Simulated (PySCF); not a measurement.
H₃AlCl₃N, charge +1, doublet, at a GFN2-xTB geometry (such geometries of metal compounds can be far from the true shape) (a state made from the parent by changing its charge; the spin is typed, not shown lowest); SVWN5/STO-3G in PySCF.

PySCF was given this input:
```python
from pyscf import gto, scf, dft

mol = gto.M(
    atom='''
Al    0.00085012   -0.01176619   -0.01249503
Cl    1.98308457    0.46306862    0.29745726
Cl   -0.90862762   -1.04601420    1.52177131
Cl   -1.13905497    1.47702095   -0.86977047
N     0.10292687   -1.42456968   -1.51281343
H    -0.82124990   -1.76912089   -1.78726367
H     0.64816276   -2.24633030   -1.23791628
H     0.53971378   -1.05888185   -2.36347833
''',
    basis='sto-3g',
    charge=1,
    spin=1,
    verbose=4,
)

mf = dft.UKS(mol)
mf.xc = 'lda,vwn'
mf.kernel()
```

### Question
Write the output that PySCF gives for this input, abridged.

### Answer

```
PySCF version 2.14.0

[INPUT] verbose = 4
[INPUT] num. atoms = 8
[INPUT] num. electrons = 73
[INPUT] charge = 1
[INPUT] spin (= nelec alpha-beta = 2S) = 1
[INPUT] symmetry False subgroup None
[INPUT] Mole.unit = angstrom
[INPUT] Symbol           X                Y                Z      unit          X                Y                Z       unit  Magmom
[INPUT]  1 Al     0.000850120000  -0.011766190000  -0.012495030000 AA    0.001606493973  -0.022234876630  -0.023612184618 Bohr   0.0
[INPUT]  2 Cl     1.983084570000   0.463068620000   0.297457260000 AA    3.747486719151   0.875072868680   0.562112755164 Bohr   0.0
[INPUT]  3 Cl    -0.908627620000  -1.046014200000   1.521771310000 AA   -1.717057351015  -1.976680360406   2.875731000121 Bohr   0.0
[INPUT]  4 Cl    -1.139054970000   1.477020950000  -0.869770470000 AA   -2.152501934125   2.791165075745  -1.643627979534 Bohr   0.0
[INPUT]  5 N      0.102926870000  -1.424569680000  -1.512813430000 AA    0.194503595159  -2.692046540559  -2.858803060264 Bohr   0.0
[INPUT]  6 H     -0.821249900000  -1.769120890000  -1.787263670000 AA   -1.551937390826  -3.343153963347  -3.377438848685 Bohr   0.0
[INPUT]  7 H      0.648162760000  -2.246330300000  -1.237916280000 AA    1.224850100542  -4.244949052312  -2.339322734340 Bohr   0.0
[INPUT]  8 H      0.539713780000  -1.058881850000  -2.363478330000 AA    1.019911229854  -2.000996694773  -4.466326745044 Bohr   0.0

nuclear repulsion = 425.954599603166
number of shells = 26
number of NR pGTOs = 132
number of NR cGTOs = 44
basis = sto-3g
ecp = {}

******** <class 'pyscf.dft.uks.UKS'> ********
method = UKS
initial guess = minao
damping factor = 0
level_shift factor = 0
DIIS = <class 'pyscf.scf.diis.CDIIS'>
diis_start_cycle = 1
diis_space = 8
diis_damp = 0
SCF conv_tol = 1e-09
SCF conv_tol_grad = None
SCF max_cycles = 50
direct_scf = True
direct_scf_tol = 1e-13
number electrons alpha = 37  beta = 36
XC library pyscf.dft.libxc version 7.1.2
    S. Lehtola, C. Steigemann, M. J. T. Oliveira, and M. A. L. Marques,  SoftwareX 7, 1–5 (2018)
XC functionals = lda,vwn
    P. A. M. Dirac,  Math. Proc. Cambridge Philos. Soc. 26, 376 (1930)
    F. Bloch,  Z. Phys. 57, 545 (1929)
    S. H. Vosko, L. Wilk, and M. Nusair,  Can. J. Phys. 58, 1200 (1980)
radial grids:
    Treutler-Ahlrichs [JCP 102, 346 (1995); DOI:10.1063/1.469408] (M4) radial grids

becke partition: Becke, JCP 88, 2547 (1988); DOI:10.1063/1.454033
pruning grids: <function nwchem_prune>
grids dens level: 3
symmetrized grids: False
atomic radii adjust function: <function treutler_atomic_radii_adjust>
small_rho_cutoff = 0
Set gradient conv threshold to 3.16228e-05
tot grids = 119152
init E= -1654.42707831682

cycle= 1 E= -1654.57466823887  delta_E= -0.148  |g|= 0.393  |ddm|= 2.34
cycle= 2 E= -1654.46359137066  delta_E= 0.111  |g|= 0.645  |ddm|=  2.4
cycle= 3 E= -1654.77358803939  delta_E= -0.31  |g|= 0.0629  |ddm|= 1.15
cycle= 4 E= -1654.77770886011  delta_E= -0.00412  |g|= 0.0216  |ddm|= 0.167

cycle= 5 E= -1654.76587504683  delta_E= 0.0118  |g|= 0.0694  |ddm|= 0.786

cycle= 6 E= -1654.77350927109  delta_E= -0.00763  |g|= 0.048  |ddm|= 1.01
cycle= 7 E= -1654.77754604437  delta_E= -0.00404  |g|= 0.0121  |ddm|= 0.357

cycle= 8 E= -1654.76664622814  delta_E= 0.0109  |g|= 0.0705  |ddm|= 0.753
cycle= 9 E= -1654.77731345896  delta_E= -0.0107  |g|= 0.00893  |ddm|= 0.595
cycle= 10 E= -1654.77774324484  delta_E= -0.00043  |g|= 0.00861  |ddm|= 0.586
cycle= 11 E= -1654.77769414125  delta_E= 4.91e-05  |g|= 0.00833  |ddm|= 0.129
cycle= 12 E= -1654.77770545084  delta_E= -1.13e-05  |g|= 0.00829  |ddm|= 0.0279
cycle= 13 E= -1654.77773508607  delta_E= -2.96e-05  |g|= 0.0077  |ddm|= 0.0411
cycle= 14 E= -1654.77787559991  delta_E= -0.000141  |g|= 0.00454  |ddm|= 0.0511
cycle= 15 E= -1654.77796096861  delta_E= -8.54e-05  |g|= 0.00364  |ddm|= 0.238
cycle= 16 E= -1654.77797703177  delta_E= -1.61e-05  |g|= 0.00304  |ddm|= 0.0308
cycle= 17 E= -1654.77797587934  delta_E= 1.15e-06  |g|= 0.00264  |ddm|= 0.0515
cycle= 18 E= -1654.77800549417  delta_E= -2.96e-05  |g|= 0.000929  |ddm|= 0.0704
cycle= 19 E= -1654.77800323962  delta_E= 2.25e-06  |g|= 0.000976  |ddm|= 0.0273
cycle= 20 E= -1654.77800689154  delta_E= -3.65e-06  |g|= 0.000386  |ddm|= 0.0342
cycle= 21 E= -1654.77800768859  delta_E= -7.97e-07  |g|= 0.000132  |ddm|= 0.0164
cycle= 22 E= -1654.77800780124  delta_E= -1.13e-07  |g|= 5.38e-05  |ddm|= 0.0062
cycle= 23 E= -1654.77800781019  delta_E= -8.95e-09  |g|= 1.21e-05  |ddm|= 0.000998
cycle= 24 E= -1654.77800781025  delta_E= -6.55e-11  |g|= 8.74e-06  |ddm|= 7.98e-05
Extra cycle  E= -1654.77800771629  delta_E= 9.4e-08  |g|= 0.000203  |ddm|= 0.00252
SCF not converged.
SCF energy = -1654.77800771629 after 50 cycles  <S^2> = 0.75022879  2S+1 = 2.0002288
```

The run did not converge; its last values are not results.
